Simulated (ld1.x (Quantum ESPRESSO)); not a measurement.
Scattering properties, PAW potential for molybdenum (Mo)

* Element: molybdenum
* Generator: ld1.x (Quantum ESPRESSO) 7.5
* Type: PAW
* Functional: PW91
* Relativity: scalar-relativistic
* Frozen core: [Kr]
* Valence charge: 6
* Reference configuration: 4d5 5s1 5p0
* Partial waves: 5s (bound): rcut 2.40, rcutus 2.95 bohr; 5s channel at 1 Ry: rcut 2.40, rcutus 2.95 bohr; 5p (bound, empty): rcut 3.10, rcutus 3.55 bohr; 5p channel at 0.55 Ry: rcut 3.10, rcutus 3.55 bohr; 4d (bound): rcut 1.65, rcutus 1.75 bohr; 4d channel at 2.65 Ry: rcut 1.65, rcutus 1.75 bohr
* Local potential: all-electron potential smoothed inside 2.10 bohr (lloc = -1)
* Core correction: Bessel-smoothed model core inside 0.90 bohr
* Augmentation charge: BESSEL, radius 1.55 bohr

The phase is arctan(r·u′/u) with u = r·R(r), unwrapped; energies in Ry, scanned from -2 to 5 Ry. A pole is an energy at which the radial function vanishes at the test radius. The pseudo phase is shifted by a multiple of π to meet the all-electron one at the reference energy, and phase errors are pseudo minus all-electron; the curves can meet again beyond the range given. Levels narrower than the energy grid can be missing from the lists of poles. Where the grid stepped over a known ghost or core level, its pole and its step of π were put in at the level’s energy.

Problem. For each channel, where are the poles, and over which energies does the pseudopotential scatter like the atom?

Solution.

| channel | radius (bohr) | reference energy (Ry) | poles, all-electron | poles, pseudo | unbroken range about the reference energy with phases within 0.05 rad | phase error 1 Ry above the reference energy (rad) |
| --- | --- | --- | --- | --- | --- | --- |
| s | 3.83 | -0.30 | 0.31, 4.07 | -0.83, 0.31, 3.99 | above -0.8 | +0.000 |
| p | 3.83 | -0.08 | 0.97, 4.90 | 0.97, 2.07 | below 1.8 | -0.000 |
| d | 3.83 | -0.28 | -0.19, 2.29 | -0.19, 2.29 | the whole range | +0.000 |

Note: ghost state, extra bound levels that the all-electron valence spectrum of the same l lacks: s at -11.4 eV. A true bound ghost makes a file unfit for plane-wave use.

Phases in the p channel:

```csv
E (Ry),all-electron,pseudo
-2.00,1.372,1.371
-1.52,1.336,1.336
-1.04,1.272,1.272
-0.56,1.113,1.113
-0.08,0.199,0.199
0.40,-1.306,-1.306
0.88,-1.547,-1.547
1.36,-1.657,-1.661
1.84,-1.772,-1.852
2.32,-2.044,-4.957
2.80,-3.654,-5.681
3.28,-4.435,-7.399
3.76,-4.587,-7.677
4.24,-4.655,-7.770
4.72,-4.699,-7.822
```

Time and hardware: the run behind this took 2.5 s of wall time on one thread (processor not recorded).
